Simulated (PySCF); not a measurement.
C3H2F3, charge +1, singlet, geometry from GFN2-xTB (a state made from the parent by changing its charge); CAMB3LYP/6-31G, TDA (PySCF).

Input for PySCF:
```python
from pyscf import gto, scf, dft, tdscf

mol = gto.Mole()
mol.atom = '''
    C    -1.750440    0.100387   -0.693288
    C    -0.668962    0.302812    0.110550
    F    -0.737445    1.074213    1.173206
    C     0.604778   -0.288368   -0.120689
    F     0.830140   -1.059079   -1.107455
    F     1.606345   -0.097718    0.628273
    H    -1.710585   -0.531675   -1.571759
    H    -2.693035    0.585952   -0.453896
'''
mol.basis = '6-31g'
mol.charge = 1
mol.spin = 0
mol.verbose = 4
mol.build()

mf = dft.RKS(mol)
mf.xc = 'camb3lyp'
mf.kernel()
td = mf.TDA()
td.nstates = 5
td.kernel()
td.analyze()
```

Output, abridged:

```
PySCF version 2.14.0

[INPUT] verbose = 4
[INPUT] num. atoms = 8
[INPUT] num. electrons = 46
[INPUT] charge = 1
[INPUT] spin (= nelec alpha-beta = 2S) = 0
[INPUT] symmetry False subgroup None
[INPUT] Mole.unit = angstrom
[INPUT] Symbol           X                Y                Z      unit          X                Y                Z       unit  Magmom
[INPUT]  1 C     -1.750440000000   0.100387000000  -0.693288000000 AA   -3.307852197484   0.189703936467  -1.310124445447 Bohr   0.0
[INPUT]  2 C     -0.668962000000   0.302812000000   0.110550000000 AA   -1.264154967741   0.572231747232   0.208909223071 Bohr   0.0
[INPUT]  3 F     -0.737445000000   1.074213000000   1.173206000000 AA   -1.393569081930   2.029968369447   2.217038027696 Bohr   0.0
[INPUT]  4 C      0.604778000000  -0.288368000000  -0.120689000000 AA    1.142864786162  -0.544936543089  -0.228069156248 Bohr   0.0
[INPUT]  5 F      0.830140000000  -1.059079000000  -1.107455000000 AA    1.568737245046  -2.001369254278  -2.092786645280 Bohr   0.0
[INPUT]  6 F      1.606345000000  -0.097718000000   0.628273000000 AA    3.035552111564  -0.184660257440   1.187263901459 Bohr   0.0
[INPUT]  7 H     -1.710585000000  -0.531675000000  -1.571759000000 AA   -3.232537162789  -1.004720137278  -2.970194043820 Bohr   0.0
[INPUT]  8 H     -2.693035000000   0.585952000000  -0.453896000000 AA   -5.089098593868   1.107288802141  -0.857739129036 Bohr   0.0

nuclear repulsion = 236.710650066671
number of shells = 34
number of NR pGTOs = 140
number of NR cGTOs = 58
basis = 6-31g
ecp = {}

******** <class 'pyscf.dft.rks.RKS'> ********
method = RKS
initial guess = minao
damping factor = 0
level_shift factor = 0
DIIS = <class 'pyscf.scf.diis.CDIIS'>
diis_start_cycle = 1
diis_space = 8
diis_damp = 0
SCF conv_tol = 1e-09
SCF conv_tol_grad = None
SCF max_cycles = 50
direct_scf = True
direct_scf_tol = 1e-13
XC library pyscf.dft.libxc version 7.1.2
    S. Lehtola, C. Steigemann, M. J. T. Oliveira, and M. A. L. Marques,  SoftwareX 7, 1–5 (2018)
XC functionals = camb3lyp
    T. Yanai, D. P. Tew, and N. C. Handy,  Chem. Phys. Lett. 393, 51 (2004)
radial grids:
    Treutler-Ahlrichs [JCP 102, 346 (1995); DOI:10.1063/1.469408] (M4) radial grids

becke partition: Becke, JCP 88, 2547 (1988); DOI:10.1063/1.454033
pruning grids: <function nwchem_prune>
grids dens level: 3
symmetrized grids: False
atomic radii adjust function: <function treutler_atomic_radii_adjust>
small_rho_cutoff = 0
Set gradient conv threshold to 3.16228e-05
Initial guess from minao.
tot grids = 104760
init E= -415.899607821763
  HOMO = -0.294899549136685  LUMO = -0.109741005830271  gap/eV = 5.03842
cycle= 1 E= -414.163012464812  delta_E= 1.74  |g|= 0.954  |ddm|= 2.83
  HOMO = -0.607864918667845  LUMO = -0.466441670158663  gap/eV = 3.84832
cycle= 2 E= -413.998327605027  delta_E= 0.165  |g|= 1.46  |ddm|= 2.23
  HOMO = -0.621502376766414  LUMO = -0.372090430076847  gap/eV = 6.78684
cycle= 3 E= -414.401670124572  delta_E= -0.403  |g|= 0.0694  |ddm|= 1.19
  HOMO = -0.601344286057396  LUMO = -0.343667540328839  gap/eV = 7.01174
cycle= 4 E= -414.402682833246  delta_E= -0.00101  |g|= 0.0376  |ddm|= 0.111
  HOMO = -0.605311351798687  LUMO = -0.343035170470218  gap/eV = 7.13690
cycle= 5 E= -414.402934873905  delta_E= -0.000252  |g|= 0.0175  |ddm|= 0.0438
  HOMO = -0.606200629123812  LUMO = -0.344213589701633  gap/eV = 7.12903
cycle= 6 E= -414.402998703329  delta_E= -6.38e-05  |g|= 0.00248  |ddm|= 0.0153
  HOMO = -0.6059147391991  LUMO = -0.344305423096114  gap/eV = 7.11875
cycle= 7 E= -414.403000504124  delta_E= -1.8e-06  |g|= 0.00173  |ddm|= 0.00501
  HOMO = -0.605915965604928  LUMO = -0.344230350841142  gap/eV = 7.12083
cycle= 8 E= -414.403001109474  delta_E= -6.05e-07  |g|= 0.000404  |ddm|= 0.00188
  HOMO = -0.605927904747356  LUMO = -0.344224902243492  gap/eV = 7.12130
cycle= 9 E= -414.4030011443  delta_E= -3.48e-08  |g|= 0.000146  |ddm|= 0.000617
  HOMO = -0.605920244370356  LUMO = -0.344226130059584  gap/eV = 7.12106
cycle= 10 E= -414.403001150332  delta_E= -6.03e-09  |g|= 1.69e-05  |ddm|= 0.000217
  HOMO = -0.605922295263579  LUMO = -0.344225607137016  gap/eV = 7.12113
cycle= 11 E= -414.403001150471  delta_E= -1.39e-10  |g|= 6.4e-06  |ddm|= 4.61e-05
  HOMO = -0.605921625338604  LUMO = -0.344225468686149  gap/eV = 7.12112
Extra cycle  E= -414.403001150476  delta_E= -4.32e-12  |g|= 7.86e-06  |ddm|= 1.15e-05
converged SCF energy = -414.403001150476

******** <class 'pyscf.tdscf.rks.TDA'> for <class 'pyscf.dft.rks.RKS'> ********
nstates = 5 singlet
deg_eia_thresh = 1.000e-03
wfnsym = None
conv_tol = 1e-05
eigh lindep = 1e-12
eigh level_shift = 0
eigh max_cycle = 100

Excitation energies (eV)
[5.32804443 5.94221989 6.79254157 7.77068856 8.35327414]

** Singlet excitation energies and oscillator strengths **
Excited State   1:      5.32804 eV    232.70 nm  f=0.4327
      20 -> 24        0.12098
      23 -> 24        0.68248
Excited State   2:      5.94222 eV    208.65 nm  f=0.0004
      22 -> 24       -0.69875
Excited State   3:      6.79254 eV    182.53 nm  f=0.0002
      21 -> 24       -0.69722
Excited State   4:      7.77069 eV    159.55 nm  f=0.0002
      19 -> 24        0.69243
Excited State   5:      8.35327 eV    148.43 nm  f=0.0000
      16 -> 24       -0.12610
      17 -> 24       -0.67806

** Transition electric dipole moments (AU) **
state          X           Y           Z        Dip. S.      Osc.
  1        -1.7495      0.3067     -0.3998      3.3146      0.4327
  2         0.0136      0.0405     -0.0285      0.0026      0.0004
  3         0.0094      0.0280     -0.0197      0.0013      0.0002
  4         0.0075      0.0224     -0.0158      0.0008      0.0002
  5        -0.0039     -0.0116      0.0082      0.0002      0.0000

** Transition velocity dipole moments (imaginary part, AU) **
state          X           Y           Z        Dip. S.      Osc.
  1        -0.0146      0.0035     -0.0020      0.0002      0.0008
  2        -0.0036     -0.0107      0.0075      0.0002      0.0006
  3        -0.0017     -0.0050      0.0035      0.0000      0.0001
  4         0.0008      0.0023     -0.0016      0.0000      0.0000
  5         0.0007      0.0021     -0.0014      0.0000      0.0000

** Transition magnetic dipole moments (imaginary part, AU) **
state          X           Y           Z
  1         0.0060      0.0180     -0.0126
  2         0.3526     -0.0908      0.0395
  3        -0.3909     -0.0851     -0.3075
  4        -0.6847      0.3051      0.1063
  5        -0.5622     -0.4094     -0.8498
```
